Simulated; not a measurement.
All-electron atom: Tc9+ in [Ar] 3d9 4s2 4p5 (not the ground configuration). Calculated with a radial shooting solver on a logarithmic mesh with Libxc functionals: scalar-relativistic Kohn-Sham, r2SCAN, spin-polarised, spherical densities, finite nucleus; open shells are filled with parallel spins first (spin-orbit coupling, left out, can overturn this in heavy ions); meta-GGA in the generalised Kohn-Sham scheme; Fermi nuclear charge, rms radius 4.4112 fm.

Unscreened Slater integrals over Kohn-Sham orbitals (cm^-1). They are taken over the spin-up orbitals.

integral    value
F0(4p,4p)  192060
F2(4p,4p)  102290
F0(4p,4s)  197360
G1(4p,4s)  135480
F0(4p,3d)  245550
F2(4p,3d)   62222
G1(4p,3d)   20314
G3(4p,3d)   19887
F0(4s,4s)  203270
F0(4s,3d)  256830
G2(4s,3d)   22222
F0(3d,3d)  513180
F2(3d,3d)  255070
F4(3d,3d)  162590

Derived for the open shells (J is the average intra-shell exchange parameter used in DFT+U). 3d: Racah B = F2/49 - 5 F4/441 = 3362 cm^-1, C = 35 F4/441 = 12900 cm^-1, C/B = 3.84, F4/F2 = 0.637, J = (F2 + F4)/14 = 29830 cm^-1. 4p: J = F2/5 = 20460 cm^-1.

Cost: the run behind this took 0.16 s of wall time on one thread (processor not recorded).
